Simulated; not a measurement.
Ideal-gas functions of GeH$_{5}$NOSi, SMILES `N[SiH]1[O][GeH2]1` at 800 K and 1 bar, from a frequency run at PBE0-D4/def2-TZVP.

Molar mass 135.74 g/mol, point group C1 (symmetry number 1), electronic degeneracy 1, moments of inertia 49.197, 250.066, 264.971 u Å². Harmonic wavenumbers (cm⁻¹, unscaled): 154, 213, 288, 341, 355, 405, 497, 590, 636, 717, 731, 861, 886, 906, 1012, 1572, 2113, 2125, 2233, 3620, 3723.

Use S(trans) = R[1.5 ln M + 2.5 ln T − 1.1517]; rotational temperatures θ = 24.2544 K / I; S(rot) = R[ln(√π/σ · √(T³/θAθBθC)) + 1.5]; for each mode x = 1.438777 ν̃/T, S = R[x/(eˣ − 1) − ln(1 − e⁻ˣ)] and H = RT x/(eˣ − 1); 1 cm⁻¹ = 0.0119627 kJ/mol; R = 8.31446 J/(mol·K).

Task: By hand: the entropy, in J/(mol·K).

Result: Translation 190.6. Rotation: θ = 0.493, 0.097, 0.0915 K, giving 123.2. Vibration, mode by mode: 19.02, 16.34, 13.88, 12.51, 12.18, 11.13, 9.52, 8.20, 7.64, 6.75, 6.61, 5.46, 5.27, 5.12, 4.40, 1.99, 0.91, 0.90, 0.76, 0.09, 0.08, in all 148.8. Electronic 0.0. Sum 462.6 J/(mol·K).

Task: By hand: H − E and G − E in kJ/mol, counted from the electronic energy.

Result: Zero-point energy ½ × 23978 × 0.0119627 = 143.4; thermal vibration 61.7; translation, rotation and pV give 4 RT = 26.6. H − E = 231.7 kJ/mol, and G − E = 231.7 − 800 × 462.6/1000 = -138.4 kJ/mol.

Vibration gives 32 % of the entropy. The sum counts one conformer and one mirror image; others add a mixing term.

Wall times of runs on this molecule (9 atoms): PBE0-D4/def2-TZVP relaxation, 28 s; PBE0-D4/def2-TZVP vibrational analysis, 1.8 min. They ran on 4 threads of Intel Xeon Platinum 8175M. The hosts were shared with other jobs. The program was a development build.
